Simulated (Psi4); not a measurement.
A dimer, H2S ··· C4H4S (SMILES S and c1ccsc1), singlet; the first 3 atoms form monomer A.

```
12

S     -0.0002     0.6187     0.0000
H     -0.9701    -0.3097     0.0000
H      0.9703    -0.3090     0.0000
C      0.8780    -1.0180     3.4157
C      1.5827    -1.9943     2.6586
C      0.7472    -2.8536     2.0051
S     -0.9025    -2.4797     2.3073
C     -0.4764    -1.1583     3.3198
H      1.3564    -0.2482     4.0036
H      2.6599    -2.0541     2.6030
H      1.0086    -3.6808     1.3663
H     -1.2430    -0.5615     3.7855
```

Task: What interaction energy does SAPT0/jun-cc-pVDZ, frozen core in Psi4 give, and which attractive term is the largest?

Result: Total -1.33 kcal/mol: electrostatics -2.00, exchange 4.07, induction -0.53, dispersion -2.87. The most attractive term is dispersion.
